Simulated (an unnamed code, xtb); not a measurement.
PBE against B3LYP (VWN5) for Ge(OH)4 (SMILES [OH][Ge]([OH])([OH])[OH]), multiplicity 1. Each level is taken at its own relaxed geometries (xtb for GFN2-xTB; the unnamed code for the rest; where no basis is named, def2-TZVP; DFT functionals carry a dispersion term only where D3 is named).

The structure compared is the lowest at B3LYP (VWN5) among those that both levels reach and that pass the checks made (modes over 15 cm⁻¹, clear bonding, no singlet with degenerate open orbitals and, where defined, T1 under 0.022 for singlets or 0.03 for open shells and <S²> within 0.1 of the pure value). Its geometry at B3LYP (VWN5):

```xyz
9

O      0.5804     1.3629    -0.9634
Ge     0.0000     0.0000    -0.0003
O     -1.1881     0.6650     1.1259
O     -0.8267    -1.2884    -0.8826
O      1.4344    -0.7393     0.7192
H     -0.0893     2.0483    -1.0688
H     -1.8331     0.0068     1.4088
H     -0.2155    -1.9563    -1.2134
H      2.1379    -0.0988     0.8743
```
Charge 0, spin multiplicity 1.

| quantity | GFN2-xTB | PBE | B3LYP (VWN5) | PBE − B3LYP (VWN5) |
|---|---|---|---|---|
| [OH][Ge]([OH])([OH])[OH] (C1) above [OH][Ge]([OH])([OH])[OH] (S4) [another conformation, H–O–Ge–O torsions 2/30/51/58/59/65° against 30/88°] (kcal/mol) | - | 1.3 | 1.4 | -0.1 |
| Flat C2v saddle (square-planar Ge; its imaginary mode moves the OH groups out of the plane, towards tetrahedral Ge) above the S4 minimum (kcal/mol) | - | 34.6 | 39.7 | -5.0 |
| mean O–Ge bond (Å) | 1.721 | 1.782 | 1.767 | +0.015 |
| mean O–H bond (Å) | 0.955 | 0.973 | 0.964 | +0.009 |
| highest mode (cm⁻¹) | 3658 | 3720 | 3826 | -107 |
| harmonic zero-point energy (kcal/mol) | 31.89 | 33.48 | 34.36 | -0.89 |

A dash: that level gave no like point that passes the checks.

Energy differences are electronic, without zero-point terms. The ab initio and DFT runs are restricted. Only some starts were tried; other isomers or loose complexes may lie lower. Modes are matched by rank, not by symmetry. 

B3LYP (VWN5) is itself an approximate functional, so these are differences between two approximations. Differences are taken before rounding.
Bonds are judged by distance (1.2 times the sum of covalent radii, 1.32 for bridging hydrogen, 1.5 where pieces are held stiffly; atoms across a flat four-ring of two O, N, S or halogen bridges, and doubly bridged s-block atoms, are not joined).
